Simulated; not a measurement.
Values are calculated unless marked as measured or tabulated.
Species: Th4+. Configuration: [Rn]. Level of theory: non-relativistic Kohn-Sham, exchange-only B88, spin-polarised, spherical densities, point nucleus; relativity is left out, which matters for an element this heavy (a radial shooting solver on a logarithmic mesh with Libxc functionals).

Normalised radial functions P(r) = r R(r), r in bohr:

r              5d       6s
0.001163   0.0000   0.0333
0.001343   0.0000   0.0378
0.001564   0.0000   0.0431
0.001806   0.0001   0.0486
0.002086   0.0001   0.0547
0.002428   0.0001   0.0616
0.002804   0.0002   0.0686
0.003239   0.0003   0.0759
0.00377    0.0005   0.0838
0.004354   0.0007   0.0913
0.005029   0.0011   0.0983
0.005854   0.0017   0.1047
0.006761   0.0025   0.1094
0.007871   0.0038   0.1120
0.00909    0.0057   0.1115
0.0105     0.0084   0.1070
0.01222    0.0126   0.0969
0.01411    0.0183   0.0814
0.0163     0.0264   0.0592
0.01898    0.0385   0.0284
0.02191    0.0544  -0.0075
0.02531    0.0758  -0.0482
0.02946    0.1058  -0.0934
0.03403    0.1424  -0.1335
0.03961    0.1905  -0.1663
0.04575    0.2446  -0.1808
0.05283    0.3050  -0.1721
0.06151    0.3703  -0.1322
0.07103    0.4255  -0.0646
0.08203    0.4629   0.0257
0.0955     0.4675   0.1295
0.1103     0.4235   0.2126
0.1284     0.3136   0.2549
0.1483     0.1466   0.2295
0.1713    -0.0697   0.1326
0.1994    -0.3189  -0.0298
0.2302    -0.5279  -0.1987
0.2659    -0.6570  -0.3248
0.3096    -0.6556  -0.3522
0.3575    -0.4993  -0.2496
0.4129    -0.2032  -0.0385
0.4806     0.2085   0.2337
0.5551     0.6155   0.4450
0.6462     0.9728   0.5246
0.7463     1.1758   0.4174
0.8619     1.2174   0.1475
1.003      1.1026  -0.2350
1.159      0.8942  -0.5864
1.338      0.6509  -0.8374
1.558      0.4137  -0.9401
1.799      0.2390  -0.8836
2.078      0.1216  -0.7197
2.419      0.0510  -0.4997
2.794      0.0190  -0.3066
3.252      0.0055  -0.1559
3.756      0.0014  -0.0696
4.338      0.0003  -0.0259
5.05       0.0000  -0.0073
5.832      0.0000  -0.0017

5d: eigenvalue -129.74 eV, 2 radial nodes at r = 0.164, 0.446 bohr, <r> = 0.920 bohr, 90 % of the charge inside 1.34 bohr. 6s: eigenvalue -66.394 eV, 5 radial nodes at r = 0.0213, 0.0789, 0.194, 0.422, 0.916 bohr, <r> = 1.70 bohr, 90 % of the charge inside 2.39 bohr.

The run behind this took 0.63 s (wall time) on one thread (processor not recorded).
